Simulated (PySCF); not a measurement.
BrF₃Si. Atoms are numbered in the order given.

```xyz
5

F      1.2930    -0.7465    -1.3619
Si     0.0000     0.0000    -0.7989
F      0.0000     1.4930    -1.3619
F     -1.2930    -0.7465    -1.3619
Br     0.0000     0.0000     1.3702
```

Coordinates come from a r2SCAN-D4/def2-SVP optimisation.

Computed with CAM-B3LYP/def2-TZVP (PySCF).

ESP charges are fitted to the potential on shells at 1.4 to 2.0 van der Waals radii. Atomic charges (e):

```tsv
atom	meta-Löwdin	IAO	ESP fit
F1	-0.48	-0.51	-0.16
Si2	1.63	1.75	0.52
F3	-0.48	-0.51	-0.17
F4	-0.48	-0.51	-0.16
Br5	-0.20	-0.21	-0.03
```

Computed Mayer and Wiberg (Löwdin basis) orders of the bonds:
| bond | Mayer | Wiberg |
|---|---|---|
| F1–Si2 | 1.16 | 1.75 |
| Si2–F3 | 1.16 | 1.75 |
| Si2–F4 | 1.16 | 1.75 |
| Si2–Br5 | 1.28 | 1.86 |
